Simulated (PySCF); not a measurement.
Isomers of C3H12N2Si3, mass 160.031 u with the commonest isotopes. The calculation used PBE0/pcSseg-1 in PySCF (dipole) on a GFN2-xTB geometry, gas phase. One conformer each, none proved a minimum here; rigid rotors.

Question: Order these by rotational constant A, smallest first.
A. `[N:1]#[C:2][CH2:3][CH2:4][SiH2:5][N:6]([SiH3:7])[SiH3:8]` with C2–C3–C4–Si5 -66°, C3–C4–Si5–N6 -49°, C4–Si5–N6–Si7 113°
B. `[CH3:1][NH:2][Si@@H:3]([C:4]#[N:5])[SiH2:6][CH2:7][SiH3:8]` with C1–N2–Si3–C4 -78°, N2–Si3–Si6–C7 52°, Si3–Si6–C7–Si8 63°
C. `[CH3:1][Si@:2]([C:3]#[N:4])([CH2:5][SiH3:6])[NH:7][SiH3:8]` with C1–Si2–C5–Si6 -63°, C1–Si2–N7–Si8 179°

Answer: C (1132 MHz), A (1600 MHz), B (1687 MHz).

Question: Order these by out-of-plane moment Σ m c² = (Ia + Ib − Ic)/2, largest first.
A. `[N:1]#[C:2][CH2:3][CH2:4][SiH2:5][N:6]([SiH3:7])[SiH3:8]` with C2–C3–C4–Si5 -66°, C3–C4–Si5–N6 -49°, C4–Si5–N6–Si7 113°
B. `[CH3:1][Si@:2]([C:3]#[N:4])([CH2:5][SiH3:6])[NH:7][SiH3:8]` with C1–Si2–C5–Si6 -63°, C1–Si2–N7–Si8 179°
C. `[CH3:1][NH:2][Si@@H:3]([C:4]#[N:5])[SiH2:6][CH2:7][SiH3:8]` with C1–N2–Si3–C4 -78°, N2–Si3–Si6–C7 52°, Si3–Si6–C7–Si8 63°

Answer: B (116.20 u·Å²), C (97.85 u·Å²), A (92.00 u·Å²).

Question: Order these by rotational constant B, largest first.
A. `[CH3:1][NH:2][Si@@H:3]([C:4]#[N:5])[SiH2:6][CH2:7][SiH3:8]` with C1–N2–Si3–C4 -78°, N2–Si3–Si6–C7 52°, Si3–Si6–C7–Si8 63°
B. `[CH3:1][Si@:2]([C:3]#[N:4])([CH2:5][SiH3:6])[NH:7][SiH3:8]` with C1–Si2–C5–Si6 -63°, C1–Si2–N7–Si8 179°
C. `[N:1]#[C:2][CH2:3][CH2:4][SiH2:5][N:6]([SiH3:7])[SiH3:8]` with C2–C3–C4–Si5 -66°, C3–C4–Si5–N6 -49°, C4–Si5–N6–Si7 113°

Answer: B (887.6 MHz), C (801.0 MHz), A (611.6 MHz).

```tsv
SMILES	point group	Ia (u·Å²)	Ib (u·Å²)	Ic (u·Å²)	κ	μa (D)	μb (D)	μc (D)
CN[Si@@H](C#N)[SiH2]C[SiH3]	C1	299.49	826.28	930.07	-0.88	3.31	2.94	0.41
C[Si@](C#N)(C[SiH3])N[SiH3]	C1	446.62	569.37	783.59	0.00	2.85	1.08	2.26
N#CCC[SiH2]N([SiH3])[SiH3]	C1	315.94	630.97	762.92	-0.70	2.21	2.75	1.12
```

Timing: 3 timed runs behind this (PBE0/pcSseg-1 NMR shielding; inputs of 20 atoms) needed 44 s to 2.6 min of wall time each, on one thread of Intel Xeon Platinum 8488C or Intel Xeon at 2.5 GHz. The hosts were shared with other jobs, which can slow a run.
